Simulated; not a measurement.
`[BH2][Zn][OH]` + `C[B-]1(F)OC(C(F)(F)F)=CC(C(F)(F)F)=[O+]1` → `[OH][Zn-]1[O]C(C(F)(F)F)=CC(C(F)(F)F)=[O+]1` + `BB(C)F`  (redistribution)

Isolated molecules relaxed with PBE0-D4/def2-TZVP; ΔE leaves out vibrations. CCSD(T)/CBS is the MP2 limit (def2-TZVPP, def2-QZVPP) plus CCSD(T) − MP2 in def2-TZVPP, frozen cores. Functionals use def2-TZVPP. Scalar relativity is left out up to krypton. Each species was taken in one conformer, which may not be the lowest.

```json
{"level": "ωB97X-V", "ΔE (kJ/mol)": "38.2"}
{"level": "revPBE", "ΔE (kJ/mol)": "43.1"}
{"level": "LC-ωPBE", "ΔE (kJ/mol)": "41.5"}
{"level": "MP2/def2-QZVPP", "ΔE (kJ/mol)": "41.8"}
```

(1) What does CCSD(T)/CBS give? (Estimate.)

Largest T1 diagnostic among the species: 0.017.

## Answers

(1) Computed: +31.3 kJ/mol. The listed levels differ from it by 6.9, 11.8, 10.2, 10.5 kJ/mol.

The D4 term adds +3.2 kJ/mol with B3LYP and +2.1 kJ/mol with PBE0; it sums over pairs of atoms, weighted by their polarisabilities, and B3LYP, whose exchange is more repulsive, gets the larger term. From BLYP to BHLYP (50 % exact exchange), in def2-TZVPP and without D4, ΔE moves by −14.1 kJ/mol. In def2-TZVPP, CCSD(T) changes the Hartree–Fock value by +46.0 kJ/mol (the triples alone add +6.2 kJ/mol) and MP2 changes it by +54.9 kJ/mol.

B3LYP here is the variant with VWN-RPA as its local correlation; programs differ in this.

CCSD(T)/CBS has its own doubt, a few kJ/mol, so smaller differences from it don't rank the levels.

Wall-clock times of runs on species here (6 to 20 atoms): LC-wPBE/def2-TZVPP single point (4 runs), 1.9 to 5.5 s each on 2 to 11 threads, plus one NVIDIA H100 GPU for 2 of the runs; CCSD(T)/def2-TZVPP single point (2 runs), 40 s to 1.9 min each on 2 to 11 threads, plus one NVIDIA H100 GPU for one of the runs. They ran on various AMD EPYC and Arm Neoverse processors. The hosts were shared, so the times are rough. The program was a development build.
